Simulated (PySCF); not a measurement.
## How good is the calculation?

Bonds (- single, = double, # triple, : aromatic): Br1-C2 1.875 Å, C2:C3 1.425 Å, C3:C4 1.368 Å, C4:S5 1.717 Å, S5:C6 1.716 Å, C6:C2 1.370 Å. C3 carries H7; C4 carries H8; C6 carries H9.

Published estimates (parent shift plus substituent increments) and measurements: δ 1H H8 7.10; H9 7.08; H7 6.88 ppm (estimated from measurements, as parent shift plus tabulated substituent increment; solution, not stated per compound (mostly CDCl3 or CCl4); Pretsch, Buehlmann, Badertscher, Structure Determination of Organic Compounds, 4th ed. (2009)).

[PySCF 2.14.0 with density-fitted response routines: PBE0-D3(BJ)/def2-SVP structure; shielding tensors at PBE0/pcSseg-1 (GIAO); no solvent; one computed conformer; non-relativistic]

Problem. What does the calculation give, and how does it compare?

Solution. 
Reference values: estimated from measurements, as parent shift plus tabulated substituent increment (solution, not stated per compound (mostly CDCl3 or CCl4); Pretsch, Buehlmann, Badertscher, Structure Determination of Organic Compounds, 4th ed. (2009)).
| atoms | quantity | reference | computed | computed, scaled |
| --- | --- | --- | --- | --- |
| H8 | δ 1H | 7.10 | 7.17 | 7.01 |
| H9 | δ 1H | 7.08 | 7.05 | 6.90 |
| H7 | δ 1H | 6.88 | 7.08 | 6.93 |

Computed shifts are σ(ref) − σ with the named reference compound (TMS for H and C) calculated as an isolated molecule at the same level. The measured values may be among those fitted. Empirical linear scaling, fitted to shifts measured mostly in CDCl3 for H and C (δ vs TMS): 1H: δ = 29.85 − 0.948σ (rms 0.21 ppm, 133 shifts). A few per cent of atoms miss by over 2 rms, more outside the fitted compound classes.

Problem. How far are the unscaled 1H shifts from the references?

Solution. Mean signed difference +0.08 ppm, mean absolute 0.10 ppm over 3 comparisons; the largest is +0.20 ppm at H7 (hydrogen on an aromatic CH).

Relativistic effects, spin–orbit coupling among them, are left out; they matter for Br and for the light atoms bonded to it.

The PBE0/pcSseg-1 NMR shielding run behind this (9 atoms in its input) took 21 s (wall time) on one thread of Intel Xeon at 2.3 GHz, with a peak memory of 0.88 GiB. The host was shared with other jobs, which can slow a run.
